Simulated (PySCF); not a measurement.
# Substituent chemical shifts

Parent skeleton `[CH3:1][O:2][CH2:3][SiH:4]([NH2:5])[O:6][SiH3:7]`; one hydrogen on atom 3 is replaced by X. Hydrogens on one atom are averaged.

- geometry from GFN2-xTB
- NMR shieldings at PBE0/pcSseg-1/GIAO
- program: PySCF 2.14
- one computed conformer, gas phase, non-relativistic, equivalent nuclei averaged

Referencing at the same level of theory: TMS for ¹³C and ²⁹Si and ¹H; ¹⁷O against H2O; ¹⁵N vs NH3.

(1) Give δ (ppm) for X = CHO, OCH3, CH2CN, CN, COOH, C2H5, CH3, COCH3, CH2OH.

(2) Which position responds most, and to which substituents?

Results:

(1) 
```tsv
X	SMILES	C1	O2	C3	Si4	N5	O6	Si7	H(C1)	H(C3)
CHO	CO[C@@H](C=O)[Si@@H](N)O[SiH3]	64.5	11.4	92.7	-40.0	24.6	34.1	-38.4	3.67	3.76
OCH3	COC(OC)[Si@H](N)O[SiH3]	66.3	74.8	114.4	-33.5	26.2	26.4	-47.2	3.85	3.81
CH2CN	CO[C@@H](CC#N)[Si@@H](N)O[SiH3]	63.2	30.2	77.8	-31.8	23.0	29.9	-44.1	3.93	3.31
CN	CO[C@@H](C#N)[Si@H](N)O[SiH3]	62.0	8.4	62.4	-38.9	24.6	34.7	-40.2	3.64	3.42
COOH	CO[C@@H](C(=O)O)[Si@H](N)O[SiH3]	61.1	12.0	76.2	-36.3	26.6	39.9	-43.2	3.56	3.77
C2H5	CC[C@@H](OC)[Si@@H](N)O[SiH3]	61.2	17.9	80.2	-27.9	19.0	36.2	-47.8	3.53	2.57
CH3	CO[C@@H](C)[Si@@H](N)O[SiH3]	59.6	19.7	74.7	-29.0	24.7	28.5	-46.5	3.50	3.00
COCH3	CO[C@@H](C(C)=O)[Si@H](N)O[SiH3]	60.2	10.8	90.6	-30.6	28.9	36.0	-45.2	3.84	3.70
CH2OH	CO[C@@H](CO)[Si@H](N)O[SiH3]	60.1	4.8	83.9	-24.7	25.2	21.0	-46.0	3.53	2.75
```

(2) O2: from 4.8 ppm with CH2OH to 74.8 ppm with OCH3.

Unscaled 17O shifts of doubly bonded oxygen tend to come out too high, by tens of ppm or more. Experimental scales use liquid or dissolved standards, which lie at an offset from isolated H2O (liquid H2O: subtract about 36 ppm) and NH3 (liquid NH3: subtract about 20 ppm).

Cost: 9 timed runs behind this (PBE0/pcSseg-1 NMR shielding; inputs of 19 to 24 atoms) needed 75 s to 2.5 min of wall time each (median 1.9 min), on one thread of Arm Neoverse N1. The hosts were shared with other jobs, which can slow a run.
